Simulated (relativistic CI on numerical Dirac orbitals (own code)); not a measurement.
Calculated levels, Th XLVIII

Computed by Dirac-Coulomb-Breit CI, KLI orbitals optimised for each configuration, a model potential for QED, unscaled Slater integrals (own radial code, finite nucleus).

CI space (outside the closed core [Ar] 3d10): 4s2.4p6.4d7, 4s2.4p6.4d6.4f, 4s2.4p5.4d8, 4s2.4p5.4d7.4f, 4s.4p6.4d8, 4s.4p6.4d7.4f, 4s2.4p6.4d6.5s, 4s2.4p6.4d5.4f.5s, 4s2.4p6.4d6.5p, 4s2.4p5.4d7.5s, 4s2.4p6.4d6.5f, 4p6.4d8.4f, 4s2.4p6.4d5.5s.5p, 4s.4p6.4d7.5s, 4s2.4p6.4d6.6s, 4p6.4d9, 4p5.4d10, 4p5.4d9.4f, 4s2.4p6.4d5.5s2, 4s2.4p6.4d4.4f.5s2, 4s2.4p5.4d5.4f.5s2, 4s.4p6.4d5.4f.5s2, 4p6.4d8.5s, 4p5.4d9.5s, 4p5.4d8.4f.5s, 4p6.4d7.5s2, 4p6.4d6.4f.5s2, 4p5.4d8.5s2, 4p5.4d7.4f.5s2. Double excitations out of closed p, d and f shells are left out; levels of such configurations are missing from the list, as are those of other unlisted configurations, and high levels can miss mixing partners.

The lowest level is 4s2.4p6.4d7 4F_9/2, with 55 % of that term; Hund's rules for 4s2.4p6.4d7 give 4F with J = 9/2, in agreement.

```tsv
No.	Configuration	Term	J	E (cm⁻¹)	%	Landé g	jj configuration (%)
1	4s2.4p6.4d7	4F	9/2	0	55	1.215	4d5/2^3 (99)
2	4s2.4p6.4d7	2P	3/2	56119	49	1.209	4d5/2^3 (99)
3	4s2.4p6.4d7	2D	5/2	93379	51	1.215	4d5/2^3 (98)
4	4s2.4p6.4d7	4F	7/2	386112	83	1.177	4d3/2^3 4d5/2^4 (99)
5	4s2.4p6.4d7	4F	9/2	415912	38	1.114	4d3/2^3 4d5/2^4 (99)
6	4s2.4p6.4d7	4P	3/2	430879	37	1.036	4d3/2^3 4d5/2^4 (99)
7	4s2.4p6.4d7	4P	5/2	439165	57	1.377	4d3/2^3 4d5/2^4 (98)
8	4s2.4p6.4d7	2P	1/2	445945	50	1.655	4d3/2^3 4d5/2^4 (99)
9	4s2.4p6.4d7	2H	11/2	452424	99	1.084	4d3/2^3 4d5/2^4 (99)
10	4s2.4p6.4d7	2F	7/2	484479	57	1.038	4d3/2^3 4d5/2^4 (98)
11	4s2.4p6.4d7	2F	5/2	501084	59	1.008	4d3/2^3 4d5/2^4 (98)
12	4s2.4p6.4d7	2D	3/2	587997	88	0.808	4d3/2^3 4d5/2^4 (98)
13	4s2.4p6.4d7	4F	5/2	806067	65	1.089	4d3/2^2 4d5/2^5 (99)
14	4s2.4p6.4d7	4P	3/2	822793	37	1.144	4d3/2^2 4d5/2^5 (99)
15	4s2.4p6.4d7	2H	9/2	845010	56	1.003	4d3/2^2 4d5/2^5 (99)
16	4s2.4p6.4d7	4P	1/2	849009	50	1.668	4d3/2^2 4d5/2^5 (99)
17	4s2.4p6.4d7	2G	7/2	857386	45	1.033	4d3/2^2 4d5/2^5 (98)
18	4s2.4p6.4d7	2D	5/2	968325	67	1.164	4d3/2^2 4d5/2^5 (98)
19	4s2.4p6.4d7	2D	3/2	1257560	51	0.833	4d3/2 4d5/2^6 (99)
20	4d6(3F).4f	4G°	9/2	2170806	21	1.101	4d5/2^2 4f5/2 (95)
21	4d6(3F).4f	4F°	7/2	2192758	18	1.176	4d5/2^2 4f5/2 (91)
22	4d6(3F).4f	4H°	11/2	2198776	22	1.140	4d5/2^2 4f5/2 (90)
23	4d6(3F).4f	4D°	5/2	2212909	19	1.214	4d5/2^2 4f5/2 (92)
24	4d6(3P).4f	4D°	1/2	2219031	51	0.404	4d5/2^2 4f5/2 (91)
25	4d6(3P).4f	4D°	3/2	2221566	28	1.037	4d5/2^2 4f5/2 (95)
26	4d6(3P).4f	4F°	5/2	2238329	22	1.050	4d5/2^2 4f5/2 (95)
27	4d6(3F).4f	4P°	3/2	2239500	17	1.418	4d5/2^2 4f5/2 (88)
28	4d6(3F).4f	4H°	13/2	2241283	22	1.114	4d5/2^2 4f5/2 (88)
29	4p5.4d8(3F)	4G°	11/2	2257886	80	1.242	4p3/2^3 4d5/2^4 (88)
30	4s2.4p6.4d6.4f	2G°	9/2	2259430	17	1.134	4d5/2^2 4f5/2 (57)
31	4p5.4d8(3F)	4F°	9/2	2269420	24	1.128	4p3/2^3 4d5/2^4 (42)
32	4d6(3P).4f	4F°	7/2	2273779	20	1.075	4d5/2^2 4f5/2 (85)
33	4p5.4d8(1D)	2D°	5/2	2278703	44	1.210	4p3/2^3 4d5/2^4 (77)
34	4p5.4d8(1D)	2P°	1/2	2283883	28	1.153	4p3/2^3 4d5/2^4 (51)
35	4p5.4d8(1D)	2F°	7/2	2295235	28	1.213	4p3/2^3 4d5/2^4 (56)
36	4d6(3F).4f	4H°	13/2	2324702	36	1.160	4d5/2^2 4f7/2 (86)
37	4p5.4d8(3F)	2F°	7/2	2332347	24	1.184	4d5/2^2 4f7/2 (51)
38	4d6(3F).4f	4I°	15/2	2343467	42	1.189	4d5/2^2 4f7/2 (98)
39	4d6(3P).4f	2D°	3/2	2343474	24	1.085	4d5/2^2 4f7/2 (71)
40	4d6(1S).4f	2F°	5/2	2348885	30	0.928	4d5/2^2 4f5/2 (83)
41	4d6(3P).4f	4G°	11/2	2382152	36	1.199	4d5/2^2 4f7/2 (90)
42	4d6(3P).4f	4F°	9/2	2387162	33	1.196	4d5/2^2 4f7/2 (95)
43	4p5.4d8(3P)	4D°	7/2	2397781	25	1.287	4p3/2^3 4d5/2^4 (47)
44	4s2.4p6.4d6.4f	2G°	9/2	2408718	16	1.196	4d5/2^2 4f7/2 (47)
45	4p5.4d8(3F)	2D°	5/2	2416635	29	1.199	4p3/2^3 4d5/2^4 (53)
46	4d6(3P).4f	4G°	11/2	2423424	17	1.119	4d5/2^2 4f7/2 (61)
47	4d6(3P).4f	4D°	3/2	2442561	21	1.199	4d5/2^2 4f7/2 (50)
48	4d6(3F).4f	4P°	1/2	2455399	25	1.311	4d5/2^2 4f7/2 (43)
49	4p5.4d8(1D)	2P°	3/2	2457076	32	1.194	4p3/2^3 4d5/2^4 (63)
50	4d6(1D).4f	2F°	5/2	2461615	19	1.038	4d5/2^2 4f7/2 (43)
51	4s2.4p6.4d6.4f	2D°	3/2	2491881	16	1.386	4d5/2^2 4f7/2 (41)
52	4d6(1S).4f	2F°	7/2	2496604	28	1.167	4d5/2^2 4f7/2 (89)
53	4d6(1G).4f	2F°	5/2	2503323	19	1.092	4d5/2^2 4f7/2 (50)
54	4d6(3P).4f	4F°	7/2	2503568	20	1.090	4d5/2^2 4f7/2 (59)
55	4d6(5D).4f	6G°	7/2	2538463	31	1.035	4d3/2^3 4d5/2^3 4f5/2 (92)
56	4d6(3H).4f	4I°	9/2	2550502	22	1.040	4d3/2^3 4d5/2^3 4f5/2 (94)
57	4d6(5D).4f	6F°	5/2	2555365	21	1.113	4d3/2^3 4d5/2^3 4f5/2 (88)
58	4d6(5D).4f	6D°	1/2	2562964	44	2.238	4d3/2^3 4d5/2^3 4f5/2 (93)
59	4d6(5D).4f	6D°	3/2	2563730	23	1.282	4d3/2^3 4d5/2^3 4f5/2 (90)
60	4d6(3G).4f	4I°	11/2	2571355	33	1.057	4d3/2^3 4d5/2^3 4f5/2 (93)
61	4d6(3P).4f	4F°	3/2	2579158	30	0.625	4d3/2^3 4d5/2^3 4f5/2 (91)
62	4s2.4p6.4d6.4f	4H°	7/2	2580117	21	1.112	4d3/2^3 4d5/2^3 4f5/2 (93)
63	4d6(5D).4f	4F°	9/2	2581911	21	1.127	4d3/2^3 4d5/2^3 4f5/2 (93)
64	4d6(3G).4f	4I°	13/2	2590791	25	1.061	4d3/2^3 4d5/2^3 4f5/2 (93)
65	4s2.4p6.4d6.4f	4D°	5/2	2593547	23	1.331	4d3/2^3 4d5/2^3 4f5/2 (94)
66	4d6(3H).4f	4G°	11/2	2594686	27	1.081	4d3/2^3 4d5/2^3 4f5/2 (95)
67	4d6(3D).4f	4H°	7/2	2603685	19	1.087	4d3/2^3 4d5/2^3 4f5/2 (92)
68	4d6(3H).4f	4K°	15/2	2609624	32	1.038	4d3/2^3 4d5/2^3 4f5/2 (97)
69	4d6(3P).4f	4D°	1/2	2615123	37	0.705	4d3/2^3 4d5/2^3 4f5/2 (89)
70	4d6(3H).4f	2L°	17/2	2615648	33	1.029	4d3/2^3 4d5/2^3 4f5/2 (98)
```

Energies count from the lowest computed level; ° marks odd parity. Percentages are summed over parent terms; the parents shown are those of the largest component, closed shells are left out there. Filled j subshells are mostly left out of the jj labels.

The mean weight of the leading LS term, summed over parents, in these 70 levels is 36 %, and that of the leading jj configuration (from the same eigenvectors) 84 %, so jj coupling describes them better and the LS labels are nominal.

At this charge energies of transitions that change n are usually good to better than 1 %, and those within a shell (Δn = 0) to a few per cent.

LS names give the leading component of a level, which can be under half, so a name can repeat, a term be missing and a line seem to break the LS rules.

The calculation behind this took 12 s on one thread of Arm Neoverse V2. The host was shared, so the time is rough.
